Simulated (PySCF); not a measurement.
A calculated (r2SCAN0, PySCF 2.14, aug-cc-pVTZ-DK3, the spin-free X2C one-electron Hamiltonian (Gaussian nucleus)) atom or ion has these occupied shells.

```csv
shell,electrons,orbital energy (eV),"rms radius, mean of both spins (bohr)"
1s α,1,-95740.1,0.0172
1s β,1,-95740.0,0.0172
2s α,1,-17434.9,0.0694
2s β,1,-17434.9,0.0694
2p α,3,-14922.1,0.0644
2p β,3,-14922.0,0.0644
3s α,1,-4297.9,0.177
3s β,1,-4297.8,0.177
3p α,3,-3576.0,0.181
3p β,3,-3575.9,0.181
3d α,5,-2831.0,0.165
3d β,5,-2830.9,0.165
4s α,1,-1042.9,0.386
4s β,1,-1042.7,0.386
4p α,3,-803.26,0.412
4p β,3,-803.12,0.412
4d α,5,-523.41,0.436
4d β,5,-523.30,0.436
4f α,7,-222.21,0.454
4f β,7,-222.10,0.454
5s α,1,-214.25,0.840
5s β,1,-213.89,0.840
5p α,3,-144.08,0.950
5p β,3,-143.79,0.950
5d α,5,-62.153,1.20
5d β,5,-61.696,1.20
6s α,1,-40.818,2.01
6s β,1,-36.889,2.01
6p α,3,-25.786,2.47
```

**Question.** Name the element and its charge.

**Answer.** At²⁺ (astatine, charge +2), in [Xe] 4f14 5d10 6s2 6p3, high-spin 4S determinant.
